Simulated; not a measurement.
Values are calculated unless marked as measured or tabulated.
Trend from Sc to Lr: ionisation energy by Delta-SCF between NIST ground configurations, and size. Code: a radial shooting solver on a logarithmic mesh with Libxc functionals. Model: Dirac Kohn-Sham, LDA (Slater exchange, Perdew-Wang correlation), spin-unpolarised, spherical densities, finite nucleus; open shells are shared between the two j in proportion to 2j + 1; Fermi nuclear charge, rms radius of each element as measured or else 0.836 A^(1/3) + 0.57 fm.

| species | configuration | configuration of the ion | IE (eV) | NIST (eV) | kind | -e(HOMO) (eV) | r at 0.001 e/bohr^3 (bohr) |
|---|---|---|---|---|---|---|---|
| Sc | [Ar] 3d1 4s2 | [Ar] 3d1 4s1 | 7.061 | 6.561 | exp. | 3.415 (3d5/2) | 4.95 |
| Lu | [Xe] 4f14 5d1 6s2 | [Xe] 4f14 6s2 | 5.492 | 5.426 | exp. | 1.797 (5d5/2) | 5.04 |
| Lr | [Rn] 5f14 7s2 7p1 | [Rn] 5f14 7s2 | 4.145 | 4.96 | exp. | 1.741 (7p3/2) | 5.23 |

Reference values: NIST Atomic Spectra Database (exp. = measured, semi-emp. = semi-empirical, theory = theoretical value adopted there). Spin polarisation and multiplet splitting are left out, so open shells lie too high by an amount that depends on their filling. Sharing an open shell by 2j + 1 raises it above the true ground level by a part of the spin-orbit splitting, which enters the differences from NIST.

Beside tabulated values, note that spin-unpolarised runs miss the spin-polarisation part of the exchange energy of open shells.

Time and hardware: 6 timed runs behind this took 0.11 to 0.3 s of wall time each (median 0.23 s), on one thread (processor not recorded).
